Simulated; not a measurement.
Program: an electronic-structure code. Geometries: PBE0-D4/def2-TZVP. ΔE: electronic, gas phase. CCSD(T)/CBS adds triple-zeta CCSD(T) − MP2 to the extrapolated MP2 energy (def2 sets, frozen cores). This one scheme is used for every species. Functionals use def2-TZVPP. B3LYP here is the variant with VWN-RPA as its local correlation; programs differ in this. One conformer a species, not always the lowest.

`C[Si](F)(S)Cl` + `BO` → `BO[Si](C)(F)S` + HCl  (ligand exchange at the Si–Cl bond)

```csv
level,ΔE (kJ/mol),difference from CCSD(T)/CBS
r2SCAN-D4,6.1,4.9
ωB97X-V,3.9,2.7
ωB97M-V,4.9,3.7
PBE,16.0,14.8
B3LYP,3.7,2.5
CCSD(T)/def2-TZVPP,-1.8,-3.0
HF/def2-QZVPP,-9.8,-11.0
MP2/def2-QZVPP,4.6,3.4
SCS-MP2/def2-QZVPP,1.0,-0.2
CCSD/CBS(def2),-0.8,-2.0
CCSD(T)/CBS,1.2,0
```

Largest T1 diagnostic among the species: 0.014.

From PBE to PBE0 (25 % exact exchange), in def2-TZVPP and without D4, ΔE moves by −4.3 kJ/mol. In def2-TZVPP, CCSD(T) changes the Hartree–Fock value by +6.3 kJ/mol (the triples alone add +2.0 kJ/mol) and MP2 changes it by +11.5 kJ/mol.

CCSD(T)/CBS has its own doubt, a few kJ/mol and more with outer-core shells, so smaller differences from it don't rank the levels.

Wall-clock times of runs on species here (2 to 12 atoms): PBE0-D4/def2-TZVPP single point (4 runs), 0.2 to 7 s each on 2 to 4 threads, plus one NVIDIA H100 GPU for one of the runs; CCSD(T)/def2-QZVPP single point (2 runs), 0.95 to 37 s each on 2 threads. The processor was AMD EPYC 7R13 (where recorded). Some hosts and some GPUs were shared with other jobs. The program was a development build.
